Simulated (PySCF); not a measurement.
O2Si, charge -1, doublet, geometry from GFN2-xTB (a state made from the parent by changing its charge; the spin is typed, not shown lowest). Base run: CAMB3LYP/6-31G run with PySCF.

PySCF was given this input:
```python
from pyscf import gto, scf, dft

mol = gto.M(
    atom='''
O     1.42427737   -0.24577043    0.00533465
Si   -0.01222762    0.33847329    0.01337146
O    -1.40287903   -0.34655783   -0.02873470
''',
    basis='6-31g',
    charge=-1,
    spin=1,
    verbose=4,
)

mf = dft.UKS(mol)
mf.xc = 'camb3lyp'
mf.kernel()
```

Each row names what was changed in the base input (with any setting that the change needs).

```
change                                                            ΔE vs base (kcal/mol)  <S^2>  SCF cycles
----------------------------------------------------------------  ---------------------  -----  ----------
base                                                                              0.000  0.755          11
reference = restricted open-shell                                                  0.78  0.750          10
charge = -1; multiplicity = 4                                                     108.5  3.771          13
charge = 0; multiplicity = 1                                                      61.49  0.000          10
charge = 0; multiplicity = 3; reference = restricted open-shell                    98.5  2.000          11
charge = -1; multiplicity = 6                                                     275.7  8.759          14
charge = -1; multiplicity = 4; reference = restricted open-shell                  111.5  3.750          15
charge = -2; multiplicity = 1                                                     117.6  0.000          10
charge = 0; multiplicity = 3                                                       95.9  2.019          13
charge = 1; multiplicity = 2                                                      334.5  0.954          13
```

Open shells are given as the SCF converged; they aren't shown to be the lowest states, and a large step between rows can be another state.

All states are at the same geometry, so the differences are vertical. Another spin state of an ion may lie lower. Anions depend strongly on diffuse functions, and one that lies above the neutral species isn't bound at this level. A row whose <S^2> is well above S(S+1) is a mixture of spin states.
